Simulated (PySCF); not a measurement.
Species: [Cu(CO)2]+, C₂CuO₂ (charge +1 and singlet state).
Structure used (PBE0-D3(BJ)/def2-SVP), in Å, numbered top down from 1:
```
atom  x, y, z in Å
Cu1    0.0027    0.0107   -0.0004
C2     0.0040    0.0112    1.9257
O3    -0.0007    0.0120    3.0431
C4    -0.0010   -0.0091   -1.9256
O5    -0.0050   -0.0248   -3.0428
```

Computed with PBE0-D3(BJ)/def2-SVP geometry optimisation, gas phase in PySCF.

Question: Which atoms are bound to Cu1, and at what distances?

Answer: 2 atoms: C4 1.925 Å, C2 1.926 Å. The nearest atom not counted as bound is O5, at 3.04 Å (others tie with it).

Question: What is the shape at Cu1?

Answer: Linear: angle 179.4°.

Question: What are the other bond lengths?

Answer: C2–O3, C4–O5 1.117 Å.

Question: Give some angles away from the centre.

Answer: Cu1–C2–O3 179.7°.

Question: What are the rotational constants (commonest isotopes, rigid rotor)?

Answer: B = 1312 MHz (linear).

Point group: D∞h (tolerance 0.08 Å). Charge +1, singlet. Whether it is a minimum is left open (no frequencies).

Run time: the PBE0-D3(BJ)/def2-SVP geometry optimisation behind this (5 atoms in its input) took 8.9 s on one thread (processor not recorded).
